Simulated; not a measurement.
Tm4+, 65 electrons, occupied as [Kr] 4d10 4f11.5 5s2 5p5.5 (fractional occupations, a model configuration). Calculated with a radial shooting solver on a logarithmic mesh with Libxc functionals: Dirac Kohn-Sham, PBEsol, spin-unpolarised, spherical densities, finite nucleus; open shells fill j = l - 1/2 first; Fermi nuclear charge, rms radius 5.2256 fm.

Normalised radial functions P(r) = r R(r) (large component), r in bohr:

| r | 5d5/2 |
|---|---|
| 0.001988 | 0.0000 |
| 0.002652 | 0.0000 |
| 0.003508 | 0.0001 |
| 0.004679 | 0.0002 |
| 0.006241 | 0.0005 |
| 0.008324 | 0.0010 |
| 0.0111 | 0.0023 |
| 0.01481 | 0.0050 |
| 0.01975 | 0.0105 |
| 0.02634 | 0.0212 |
| 0.03513 | 0.0411 |
| 0.04686 | 0.0746 |
| 0.0625 | 0.1246 |
| 0.08269 | 0.1839 |
| 0.1103 | 0.2337 |
| 0.1471 | 0.2285 |
| 0.1962 | 0.1214 |
| 0.2617 | -0.0878 |
| 0.349 | -0.3027 |
| 0.4655 | -0.3606 |
| 0.6209 | -0.1646 |
| 0.8281 | 0.2161 |
| 1.104 | 0.5983 |
| 1.461 | 0.8005 |
| 1.949 | 0.7522 |
| 2.6 | 0.5086 |
| 3.467 | 0.2354 |
| 4.625 | 0.0660 |
| 6.168 | 0.0097 |

5d5/2 (empty): eigenvalue -37.584 eV, 2 radial nodes at r = 0.235, 0.710 bohr, <r> = 1.88 bohr, 90 % of the charge inside 2.80 bohr.

Cost: the run behind this needed 0.2 s of wall time on one thread (processor not recorded).
